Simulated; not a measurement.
Results of a calculation; reference values are marked as such.
Species: Fr18+. Configuration: [Xe] 4f14 5d1. Code: a radial shooting solver on a logarithmic mesh with Libxc functionals. Model: scalar-relativistic Kohn-Sham, PBE, spin-polarised, spherical densities, finite nucleus; open shells are filled with parallel spins first (spin-orbit coupling, left out, can overturn this in heavy ions); Fermi nuclear charge, rms radius 5.6951 fm.

Unscreened Slater integrals over Kohn-Sham orbitals (eV). They are taken over the spin-up orbitals.

integral    value
F0(5d,5d)  27.813
F2(5d,5d)  14.912
F4(5d,5d)  10.294
F0(5d,5p)  29.250
F2(5d,5p)  15.547
G1(5d,5p)  19.452
G3(5d,5p)  12.399
F0(5d,5s)  30.302
G2(5d,5s)  14.070
F0(5d,4f)  34.708
F2(5d,4f)  10.184
F4(5d,4f)  5.1242
G1(5d,4f)  3.0653
G3(5d,4f)  3.2164
G5(5d,4f)  2.6878
F0(5p,5p)  31.038
F2(5p,5p)  16.860
F0(5p,5s)  32.390
G1(5p,5s)  21.793
F0(5p,4f)  37.895
F2(5p,4f)  12.315
G2(5p,4f)  4.0131
G4(5p,4f)  3.6574
F0(5s,5s)  34.034
F0(5s,4f)  40.823
G3(5s,4f)  4.9737
F0(4f,4f)  63.357
F2(4f,4f)  32.484
F4(4f,4f)  20.927
F6(4f,4f)  15.222

Derived for the open shells (J is the average intra-shell exchange parameter used in DFT+U). 5d: Racah B = F2/49 - 5 F4/441 = 0.1876 eV, C = 35 F4/441 = 0.8170 eV, C/B = 4.36, F4/F2 = 0.690, J = (F2 + F4)/14 = 1.800 eV.

The run behind this took 0.29 s of wall time on one thread (processor not recorded).
